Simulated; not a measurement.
Exchange energies: the exact (Fock) value of the Kohn-Sham orbitals and density-functional approximations, in hartree. Species: Bi3+ [Hg]; No+ [Rn] 5f14 7s1; Mg+ [Ne] 3s1. All-electron calculation, non-relativistic Kohn-Sham, exchange-only LDA, spin-polarised, spherical densities, point nucleus. Program: a radial shooting solver on a logarithmic mesh with Libxc functionals. Every spin shell is full or empty, so the densities are truly spherical. Functionals are evaluated on that one density, not self-consistently.

| functional | Bi3+ | No+ | Mg+ |
|---|---|---|---|
| exact | -365.185 | -511.416 | -15.7544 |
| LDA | -351.50 | -494.27 | -14.409 |
| revPBE | -364.22 | -510.31 | -15.771 |
| RPBE | -364.34 | -510.45 | -15.797 |
| AM05 | -352.20 | -495.07 | -14.601 |
| EV93 | -363.27 | -508.72 | -16.046 |
| SCAN | -365.34 | -511.54 | -15.815 |
| Tao-Mo | -362.12 | -507.41 | -15.781 |
| TASK | -358.65 | -503.12 | -15.326 |

Run times: 3 timed runs behind this took 0.16 to 0.5 s of wall time each, on one thread (processor not recorded).
